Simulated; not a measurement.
Consider the formal exchange of groups at a Te–Al bond: `[SiH3][CH2][AlH][TeH]` + `C#CC` → `C#CC[TeH]` + `[AlH2][CH2][SiH3]`.

Isolated molecules relaxed with PBE0-D4/def2-TZVP; ΔE leaves out vibrations. CCSD(T)/CBS is the MP2 limit (def2-TZVPP, def2-QZVPP) plus CCSD(T) − MP2 in def2-TZVPP, frozen cores. This one scheme is used for every species. DFT in def2-TZVPP. def2 core potentials past Kr. For Te outer-core shells are correlated without core-valence functions, which leaves a few kJ/mol of doubt a bond. One conformer a species, not always the lowest.

`[SiH3][CH2][AlH][TeH]`:

Cartesian coordinates in Å:
```
Si -0.949 -0.665 1.084
C -0.727 -0.044 -0.664
Al 0.682 1.286 -0.837
Te 3.101 0.592 -0.600
H -1.109 0.480 2.025
H -2.144 -1.542 1.226
H 0.251 -1.437 1.507
H -1.670 0.391 -1.013
H -0.497 -0.905 -1.301
H 0.413 2.825 -1.093
H 2.650 -0.982 -0.334
```

`C#CC`:

Cartesian coordinates in Å:
```
C -0.694 -0.722 1.374
C -0.204 -0.212 0.404
C 0.388 0.403 -0.767
H -1.129 -1.174 2.233
H 1.088 -0.280 -1.253
H -0.381 0.674 -1.495
H 0.933 1.310 -0.496
```

`C#CC[TeH]`:

```xyz
8

C     0.072    0.196    2.153
C    -0.120   -0.050    0.993
C    -0.321   -0.318   -0.405
Te    1.072    0.887   -1.556
H     0.232    0.405    3.184
H    -0.125   -1.362   -0.644
H    -1.327   -0.048   -0.723
H     0.517    0.291   -3.003
```

`[AlH2][CH2][SiH3]`:

```xyz
10

Al   -0.370   -1.550    0.828
C    -0.772    0.088   -0.148
Si    0.732    1.121   -0.539
H    -0.045   -2.885    0.032
H    -0.352   -1.540    2.415
H    -1.261   -0.160   -1.097
H    -1.458    0.708    0.439
H     1.698    0.339   -1.361
H     1.431    1.514    0.717
H     0.398    2.365   -1.285
```

```
                species  B2PLYP energy (Eh)
`[SiH3][CH2][AlH][TeH]`          -841.87088
                 `C#CC`          -116.59238
            `C#CC[TeH]`          -384.42879
    `[AlH2][CH2][SiH3]`          -573.96979
```

Work out ΔE.

ΔE = (-384.42879) + (-573.96979) − (-841.87088) − (-116.59238) = 0.06468 Eh = +169.8 kJ/mol. CCSD(T)/CBS gives +172.9 kJ/mol.

Largest T1 diagnostic among the species: 0.011.

From PBE to PBE0 (25 % exact exchange), in def2-TZVPP and without D4, ΔE moves by +6.1 kJ/mol. In def2-TZVPP, CCSD(T) changes the Hartree–Fock value by −7.4 kJ/mol (the triples alone add −1.0 kJ/mol) and MP2 changes it by −5.2 kJ/mol.

Wall times of runs on species here (7 to 11 atoms): PBE0-D4/def2-TZVPP single point (4 runs), 0.75 to 4.1 s each; MP2/def2-QZVPP single point (3 runs), 12 to 26 s each; PBE0-D4/def2-TZVP relaxation (4 runs), 4.9 to 68 s each; CCSD(T)/def2-TZVPP single point (4 runs), 7 s to 3.9 min each; PBE0-D4/def2-TZVP vibrational analysis (3 runs), 21 s to 1.9 min each. They ran on 2 to 4 threads of various Arm Neoverse and Intel Xeon processors. The hosts were shared with other jobs. The program was a development build.
